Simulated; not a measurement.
Relaxation of In(O)H (start shape: linear). Method: r2SCAN/def2-TZVP with def2 ECPs, restricted as run.

Input:
```yaml
crystal:
  periodic: [false, false, false]
  atoms:
    - { symbol: In, position_ang: [0.0, 0.0, -0.0486] }
    - { symbol: O, position_ang: [0.0, 0.0, 1.8722] }
    - { symbol: H, position_ang: [0.0, 0.0, -1.8237] }
basis:
  gaussian: { orbitals: def2-TZVP }
hamiltonian:
  xc: r2scan
magnetization:
  spin_polarized: false
relax:
  f_tol: 0.004
  max_steps: 150
  escape_saddle: false
```

Output:

```
[...]
integrals: 0.02 GiB planned
583 factors; their error is unknown
mean field: 0.19 GiB planned
mean field evaluation 1: about -7223.3821 eV, gradient 8.2e1 eV
mean field evaluation 2: about -7016.6439 eV, gradient 2.0e2 eV
mean field evaluation 4: about -7236.1827 eV, gradient 2.3e1 eV
mean field evaluation 8: about -7237.3502 eV, gradient 8.8e-2 eV
mean field evaluation 16: about -7237.3464 eV, gradient 2.9e-4 eV
mean field -7237.34637762 eV, -265.9675737281 hartree, gradient 5.2e-5 eV, S^2 0.000000; 0 other end points of the search recorded, 0 dependent functions left out
the calculation of the forces begins
reference -7237.34639399 eV, -265.9675743296 hartree; 15, 15 occupied and 72, 72 virtual orbitals, 583 factors
relax step   1: F+E_penalty+E_count = -7237.34637762 eV  Δ(F+E_penalty+E_count) = +0.000e0 eV  max|allowed force component| = 2.563e0 eV/Å  Δτ_max = 0.0000 Å  (31 SCF iters, accepted)
these checks for a lower state are left out or cut short: starts, cluster_reference, orbital_swaps, neighbouring_geometries, increment
integrals: 0.02 GiB planned
583 factors; their error is unknown
mean field: 0.19 GiB planned
mean field -7237.52594426 eV, -265.9741726801 hartree, gradient 7.2e-6 eV, S^2 0.000000; 0 other end points of the search recorded, 0 dependent functions left out
the calculation of the forces begins
reference -7237.52596121 eV, -265.9741733030 hartree; 15, 15 occupied and 72, 72 virtual orbitals, 583 factors
relax step   2: F+E_penalty+E_count = -7237.52594426 eV  Δ(F+E_penalty+E_count) = -1.796e-1 eV  max|allowed force component| = 1.228e0 eV/Å  Δτ_max = 0.1473 Å  (37 SCF iters, accepted)
these checks for a lower state are left out or cut short: starts, cluster_reference, orbital_swaps, neighbouring_geometries, increment
integrals: 0.02 GiB planned
583 factors; their error is unknown
mean field: 0.19 GiB planned
mean field evaluation 32: about -7237.5542 eV, gradient 3.8e-5 eV
mean field -7237.55418690 eV, -265.9752105783 hartree, gradient 7.5e-6 eV, S^2 0.000000; 0 other end points of the search recorded, 0 dependent functions left out
the calculation of the forces begins
reference -7237.55420368 eV, -265.9752111948 hartree; 15, 15 occupied and 72, 72 virtual orbitals, 583 factors
relax step   3: F+E_penalty+E_count = -7237.55418690 eV  Δ(F+E_penalty+E_count) = -2.824e-2 eV  max|allowed force component| = 1.077e-1 eV/Å  Δτ_max = 0.0352 Å  (31 SCF iters, accepted)
these checks for a lower state are left out or cut short: starts, cluster_reference, orbital_swaps, neighbouring_geometries, increment
integrals: 0.02 GiB planned
583 factors; their error is unknown
mean field: 0.19 GiB planned
mean field -7237.55441603 eV, -265.9752189987 hartree, gradient 5.9e-6 eV, S^2 0.000000; 0 other end points of the search recorded, 0 dependent functions left out
the calculation of the forces begins
reference -7237.55443280 eV, -265.9752196147 hartree; 15, 15 occupied and 72, 72 virtual orbitals, 583 factors
relax step   4: F+E_penalty+E_count = -7237.55441603 eV  Δ(F+E_penalty+E_count) = -2.291e-4 eV  max|allowed force component| = 1.258e-2 eV/Å  Δτ_max = 0.0034 Å  (31 SCF iters, accepted)
these checks for a lower state are left out or cut short: starts, cluster_reference, orbital_swaps, neighbouring_geometries, increment
integrals: 0.02 GiB planned
583 factors; their error is unknown
mean field: 0.19 GiB planned
mean field -7237.55441855 eV, -265.9752190912 hartree, gradient 4.3e-5 eV, S^2 0.000000; 0 other end points of the search recorded, 0 dependent functions left out
the calculation of the forces begins
reference -7237.55443531 eV, -265.9752197072 hartree; 15, 15 occupied and 72, 72 virtual orbitals, 583 factors
relax step   5: F+E_penalty+E_count = -7237.55441855 eV  Δ(F+E_penalty+E_count) = -2.517e-6 eV  max|allowed force component| = 2.637e-5 eV/Å  Δτ_max = 0.0003 Å  (19 SCF iters, accepted)
integrals: 0.02 GiB planned
583 factors; their error is unknown
mean field: 0.19 GiB planned
mean field evaluation 64: about -7237.5544 eV, gradient 1.7e-2 eV
mean field -7237.55441855 eV, -265.9752190912 hartree, gradient 4.3e-5 eV, S^2 0.000000; 1 other end points of the search recorded, 0 dependent functions left out
the calculation of the forces begins
reference -7237.55443531 eV, -265.9752197072 hartree; 15, 15 occupied and 72, 72 virtual orbitals, 583 factors
Total energy: -7237.55443531 eV, -265.9752197072 hartree
Atom 0 at     0.000000    -0.000000    -0.054267 Å, force    -0.000000    -0.000000    -0.000026 eV/Å
Atom 1 at    -0.000000     0.000000     1.768909 Å, force    -0.000000     0.000000     0.000001 eV/Å
Atom 2 at    -0.000000     0.000000    -1.714742 Å, force     0.000000    -0.000000     0.000025 eV/Å
Dipole moment:     0.000000    -0.000000    -0.958774 e Å
```

Vibrations at the relaxed geometry, end of the output:

```
the calculation of the forces begins
reference -7237.55439216 eV, -265.9752181213 hartree; 15, 15 occupied and 72, 72 virtual orbitals, 583 factors
these checks for a lower state are left out or cut short: stability, starts, cluster_reference, orbital_swaps, neighbouring_geometries, increment
integrals: 0.02 GiB planned
583 factors; their error is unknown
mean field: 0.19 GiB planned
mean field -7237.55437557 eV, -265.9752175117 hartree, gradient 1.7e-6 eV, S^2 0.000000; 0 other end points of the search recorded, 0 dependent functions left out
the calculation of the forces begins
reference -7237.55439233 eV, -265.9752181274 hartree; 15, 15 occupied and 72, 72 virtual orbitals, 583 factors
Total energy: -7237.55443531 eV, -265.9752197072 hartree
Atom 0 at     0.000000     0.000000    -0.054267 Å, force    -0.000000    -0.000000    -0.000022 eV/Å
Atom 1 at     0.000000     0.000000     1.768909 Å, force    -0.000000     0.000000    -0.000002 eV/Å
Atom 2 at     0.000000     0.000000    -1.714741 Å, force     0.000000     0.000000     0.000024 eV/Å
Dipole moment:    -0.000000     0.000000    -0.958774 e Å
Vibrations: 480.19 480.19 826.11 1939.12 cm⁻¹, zero-point energy 0.230958 eV
```

Outcome: the intended bonds are there, in a shape that is linear; minimum. Bonds are judged by distance (1.2 times the sum of covalent radii, 1.32 for bridging hydrogen, 1.5 where pieces are held stiffly; atoms across a flat four-ring of two O, N, S or halogen bridges, and doubly bridged s-block atoms, are not joined).
